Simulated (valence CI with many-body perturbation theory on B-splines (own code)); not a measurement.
# E1 line list for Rf⁷¹⁺

Method: valence CI with perturbative core correlation (CI+MBPT): five valence electrons over a frozen Dirac-Fock core [Ar] 3d10, radial functions for each j: 9 s, 9 p, 8 d, 6 f, 3 g, 1 h, with the one-electron correlation potential Σ1, the two-electron term Σ2, the three-electron term Σ3, Breit, model QED; selected CI, second order for the rest (own B-spline code, finite nucleus).

The last digits are not significant, and no measured levels were compared; by estimate large intervals hold to a few tenths of a per cent, small ones and those within an open d or f shell to about a per cent. Among the levels kept, up to 550 cm⁻¹ of a level comes from second order outside the variational space, and about a tenth of that is noise between levels of different J, which matters for small intervals.

Lines 101 to 150 of 224 in falling wavelength, among levels below 10586 × 10³ cm⁻¹, chosen from the strongest by gf and those to the six lowest levels. Wavelengths and rates use the calculated energies. Electric multipoles are in the length gauge, E1 and E2 with the static RPA response of the core. Weak lines are less certain than strong ones. Lines between different terms over intervals too small for the method are left out, as are lines whose strength nearly cancels. Where a level lies close to another of its J and parity, the split of strength between their lines is uncertain. The highest levels of a list are the least certain.

Levels are named by their leading jj configuration (3d3/2^4 stands for four electrons in 3d with j = 3/2), which in mixed levels can hold well under half, so a name can repeat and another be missing. Letters in brackets count levels of one name in rising energy.

| λ vac (nm) | Upper | Lower | A (s⁻¹) | log gf | Branch % |
| --- | --- | --- | --- | --- | --- |
| 3.210 | (4s^2 4p1/2 4p3/2 4f5/2) J=5/2 [b] | (4s^2 4p1/2 4p3/2 4d3/2) J=3/2 [b] | 9.76e+10 | -1.04 | 0.7 |
| 3.208 | (4s^2 4p1/2 4p3/2 4f5/2) J=5/2 [a] | (4s^2 4p1/2 4p3/2 4d3/2) J=5/2 [b] | 1.04e+11 | -1.02 | 4.5 |
| 3.207 | (4s^2 4p1/2 4p3/2 4f5/2) J=7/2 [a] | (4s^2 4p1/2 4p3/2 4d3/2) J=5/2 [b] | 3.27e+10 | -1.39 | 0.7 |
| 3.201 | (4s^2 4p1/2 4d3/2 4d5/2) J=5/2 | (4s^2 4p1/2 4p3/2 4d3/2) J=7/2 | 5.22e+10 | -1.32 | 3.1 |
| 3.198 | (4s^2 4p1/2 4p3/2 4f5/2) J=7/2 [b] | (4s^2 4p1/2 4p3/2 4d3/2) J=5/2 [b] | 2.98e+10 | -1.44 | 0.2 |
| 3.193 | (4s^2 4p1/2 4d3/2 4d5/2) J=9/2 | (4s^2 4p1/2 4p3/2 4d3/2) J=7/2 | 3.26e+11 | -0.30 | 82.4 |
| 3.189 | (4s^2 4p1/2 4p3/2 4d5/2) J=5/2 [a] | (4s^2 4p1/2 4p3/2^2) J=5/2 | 6.78e+11 | -0.21 | 68.9 |
| 3.176 | (4s^2 4p1/2 4p3/2 4f5/2) J=5/2 [b] | (4s^2 4p1/2 4p3/2 4d3/2) J=5/2 [b] | 2.97e+11 | -0.57 | 2.2 |
| 3.151 | (4s^2 4p1/2 4d3/2 4d5/2) J=7/2 | (4s^2 4p1/2 4p3/2 4d3/2) J=5/2 [a] | 4.33e+11 | -0.29 | 51.5 |
| 3.150 | (4s^2 4p1/2 4p3/2 4d5/2) J=3/2 [a] | (4s^2 4p1/2 4p3/2^2) J=3/2 | 9.01e+11 | -0.27 | 86.8 |
| 3.144 | (4s 4p1/2^2 4p3/2 4d5/2) J=5/2 [a] | (4s 4p1/2^2 4p3/2^2) J=5/2 | 9.67e+11 | -0.07 | 37.0 |
| 3.142 | (4s^2 4p1/2 4d3/2 4d5/2) J=5/2 | (4s^2 4p1/2 4p3/2 4d3/2) J=3/2 [a] | 3.60e+11 | -0.50 | 21.2 |
| 3.141 | (4s 4p1/2^2 4p3/2 4d5/2) J=1/2 | (4s 4p1/2^2 4p3/2^2) J=3/2 | 1.26e+11 | -1.43 | 7.1 |
| 3.133 | (4s^2 4p1/2 4d3/2 4d5/2) J=3/2 [b] | (4s^2 4p1/2 4p3/2 4d3/2) J=1/2 [b] | 2.01e+11 | -0.93 | 1.1 |
| 3.128 | (4s^2 4p1/2 4d3/2 4d5/2) J=5/2 | (4s^2 4p1/2 4p3/2 4d3/2) J=5/2 [a] | 7.10e+11 | -0.20 | 41.9 |
| 3.128 | (4s 4p1/2^2 4p3/2 4d5/2) J=1/2 | (4s 4p1/2^2 4p3/2^2) J=1/2 | 1.49e+12 | -0.36 | 84.3 |
| 3.125 | (4s^2 4p1/2 4p3/2 4d5/2) J=5/2 [a] | (4s^2 4p1/2 4p3/2^2) J=3/2 | 2.66e+11 | -0.63 | 27.0 |
| 3.125 | (4s^2 4p1/2^2 4d5/2) J=5/2 | (4s^2 4p1/2^2 4p3/2) J=3/2 | 1.38e+12 | 0.08 | 100.0 |
| 3.125 | (4s^2 4p1/2 4d3/2 4d5/2) J=3/2 [b] | (4s^2 4p1/2 4p3/2 4d3/2) J=3/2 [b] | 7.32e+11 | -0.37 | 4.2 |
| 3.113 | (4s 4p1/2^2 4p3/2 4d5/2) J=3/2 [b] | (4s 4p1/2^2 4p3/2^2) J=3/2 | 1.83e+11 | -0.97 | 2.2 |
| 3.108 | (4s^2 4p1/2 4p3/2 4d5/2) J=3/2 [b] | (4s^2 4p1/2 4p3/2^2) J=1/2 | 1.41e+12 | -0.09 | 83.8 |
| 3.102 | (4s^2 4p1/2 4d3/2 4d5/2) J=3/2 [a] | (4s^2 4p1/2 4p3/2 4d3/2) J=1/2 [a] | 3.80e+11 | -0.66 | 20.8 |
| 3.102 | (4s^2 4p1/2 4d3/2 4d5/2) J=3/2 [a] | (4s^2 4p1/2 4p3/2 4d3/2) J=3/2 [a] | 9.57e+11 | -0.26 | 52.5 |
| 3.100 | (4s 4p1/2^2 4p3/2 4d5/2) J=3/2 [b] | (4s 4p1/2^2 4p3/2^2) J=1/2 | 1.16e+12 | -0.17 | 14.0 |
| 3.098 | (4s^2 4p1/2 4p3/2 4f5/2) J=5/2 [c] | (4s^2 4p1/2 4p3/2 4d3/2) J=3/2 [b] | 1.64e+12 | 0.15 | 10.8 |
| 3.093 | (4s^2 4p1/2 4p3/2 4d5/2) J=1/2 | (4s^2 4p1/2 4p3/2^2) J=1/2 | 1.78e+12 | -0.29 | 86.8 |
| 3.089 | (4s^2 4p1/2 4d3/2 4d5/2) J=3/2 [a] | (4s^2 4p1/2 4p3/2 4d3/2) J=5/2 [a] | 1.87e+11 | -0.97 | 10.3 |
| 3.089 | (4s^2 4p1/2 4p3/2 4f5/2) J=3/2 [b] | (4s^2 4p1/2 4p3/2 4d3/2) J=1/2 [b] | 1.21e+12 | -0.16 | 10.3 |
| 3.088 | (4s^2 4p1/2 4p3/2 4f5/2) J=1/2 | (4s^2 4p1/2 4p3/2 4d3/2) J=1/2 [b] | 7.15e+11 | -0.69 | 64.1 |
| 3.085 | (4s 4p1/2^2 4p3/2 4d5/2) J=7/2 [a] | (4s 4p1/2^2 4p3/2^2) J=5/2 | 1.40e+12 | 0.20 | 70.3 |
| 3.083 | (4s^2 4p1/2 4d3/2 4d5/2) J=1/2 | (4s^2 4p1/2 4p3/2 4d3/2) J=1/2 [a] | 1.35e+12 | -0.41 | 75.2 |
| 3.083 | (4s^2 4p1/2 4d3/2 4d5/2) J=1/2 | (4s^2 4p1/2 4p3/2 4d3/2) J=3/2 [a] | 3.74e+11 | -0.97 | 20.8 |
| 3.083 | (4s 4p1/2^2 4p3/2 4d5/2) J=5/2 [b] | (4s 4p1/2^2 4p3/2^2) J=3/2 | 2.32e+12 | 0.30 | 27.4 |
| 3.079 | (4s^2 4p1/2 4p3/2 4f5/2) J=1/2 | (4s^2 4p1/2 4p3/2 4d3/2) J=3/2 [b] | 1.59e+11 | -1.34 | 14.3 |
| 3.074 | (4s^2 4p1/2 4p3/2 4d5/2) J=5/2 [b] | (4s^2 4p1/2 4p3/2^2) J=5/2 | 4.70e+11 | -0.40 | 15.4 |
| 3.065 | (4s 4p1/2^2 4p3/2 4d5/2) J=3/2 [a] | (4s 4p1/2^2 4p3/2^2) J=5/2 | 2.11e+11 | -0.93 | 6.8 |
| 3.051 | (4s^2 4p1/2 4p3/2 4d5/2) J=7/2 [b] | (4s^2 4p1/2 4p3/2^2) J=5/2 | 2.48e+12 | 0.44 | 99.7 |
| 3.049 | (4s^2 4p1/2 4p3/2 4f5/2) J=3/2 [b] | (4s^2 4p1/2 4p3/2 4d3/2) J=5/2 [b] | 8.02e+10 | -1.35 | 0.7 |
| 3.020 | (4s^2 4p1/2 4p3/2 4d5/2) J=3/2 [b] | (4s^2 4p1/2 4p3/2^2) J=5/2 | 2.00e+11 | -0.96 | 11.9 |
| 3.015 | (4s^2 4p1/2 4p3/2 4d5/2) J=5/2 [b] | (4s^2 4p1/2 4p3/2^2) J=3/2 | 2.57e+12 | 0.32 | 84.2 |
| 3.009 | (4s^2 4p1/2 4p3/2 4f5/2) J=7/2 [b] | (4s^2 4p1/2 4p3/2 4d3/2) J=7/2 | 7.57e+10 | -1.09 | 0.6 |
| 3.007 | (4s 4p1/2^2 4p3/2 4d5/2) J=7/2 [b] | (4s 4p1/2^2 4p3/2^2) J=5/2 | 9.46e+11 | 0.01 | 11.3 |
| 2.968 | (4s^2 4p1/2^2 4f5/2) J=5/2 | (4s^2 4p1/2^2 4d3/2) J=3/2 | 1.09e+12 | -0.06 | 97.8 |
| 2.966 | (4s^2 4p1/2 4p3/2 4f5/2) J=5/2 [a] | (4s^2 4p1/2 4p3/2 4d3/2) J=3/2 [a] | 1.26e+12 | 0.00 | 55.1 |
| 2.963 | (4s^2 4p1/2 4p3/2 4d5/2) J=3/2 [b] | (4s^2 4p1/2 4p3/2^2) J=3/2 | 4.60e+08 | -3.62 | 0.0 |
| 2.953 | (4s^2 4p1/2 4p3/2 4f5/2) J=7/2 [a] | (4s^2 4p1/2 4p3/2 4d3/2) J=5/2 [a] | 1.55e+12 | 0.21 | 34.8 |
| 2.949 | (4s^2 4p1/2 4p3/2 4d5/2) J=1/2 | (4s^2 4p1/2 4p3/2^2) J=3/2 | 1.88e+11 | -1.31 | 9.1 |
| 2.946 | (4s^2 4p1/2 4p3/2 4f5/2) J=3/2 [a] | (4s^2 4p1/2 4p3/2 4d3/2) J=1/2 [a] | 1.01e+12 | -0.28 | 67.8 |
| 2.946 | (4s^2 4p1/2 4p3/2 4f5/2) J=3/2 [a] | (4s^2 4p1/2 4p3/2 4d3/2) J=3/2 [a] | 1.27e+11 | -1.18 | 8.6 |
| 2.945 | (4s^2 4p1/2 4p3/2 4f5/2) J=7/2 [b] | (4s^2 4p1/2 4p3/2 4d3/2) J=5/2 [a] | 1.41e+11 | -0.83 | 1.2 |

**Question.** How does gf follow from A for the line at 3.065 nm?

**Answer.** gf = 1.4992 × (2J+1)_upper × A / σ², with σ = 3262986 cm⁻¹ and 2J+1 = 4: gf = 0.119.

Run time: the run behind this needed 4.1 min (wall time) on one thread of Arm Neoverse V1. The host was shared with other jobs.
